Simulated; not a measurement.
`[SiH3][SiH]1[CH2][SbH]1` + `[SiH3][InH2]` → `[SiH3][SiH2][InH2]` + `[CH2]1[SiH2][SbH]1`  (formal exchange of groups at the Si–Si bond)

Gas-phase electronic energies from the program, PBE0-D4/def2-TZVP geometries. CBS: MP2 limit from def2 TZ/QZ plus the TZ coupled-cluster correction, frozen cores. Functionals use def2-TZVPP. def2 core potentials past Kr. For In, Sb outer-core shells are correlated without core-valence functions, which leaves a few kJ/mol of doubt a bond.

| species | BLYP energy (Eh) |
| --- | --- |
| `[SiH3][SiH]1[CH2][SbH]1` | -861.47488 |
| `[SiH3][InH2]` | -482.54686 |
| `[SiH3][SiH2][InH2]` | -773.24538 |
| `[CH2]1[SiH2][SbH]1` | -570.77555 |

Question: Work out ΔE.

Answer: ΔE = (-773.24538) + (-570.77555) − (-861.47488) − (-482.54686) = 0.00081 Eh = +2.1 kJ/mol. CCSD(T)/CBS gives +3.7 kJ/mol.

Largest T1 diagnostic among the species: 0.014.

Leaving LDA and LC-ωPBE aside and taking each functional with its dispersion term where it has one, the values, not all of them listed here, spread over 2.1 kJ/mol, from r2SCAN-D4 to BLYP-D4.

Wall times of runs on species here (7 to 11 atoms): BLYP-D4/def2-TZVPP single point (4 runs), 1.3 to 3.3 s each; PBE0-D4/def2-TZVP vibrational analysis (4 runs), 37 s to 3 min each. They ran on 2 to 4 threads of Arm Neoverse V2 or Intel Xeon 6975P-C (where recorded). Some hosts were shared, so the times are rough. The program was a development build.
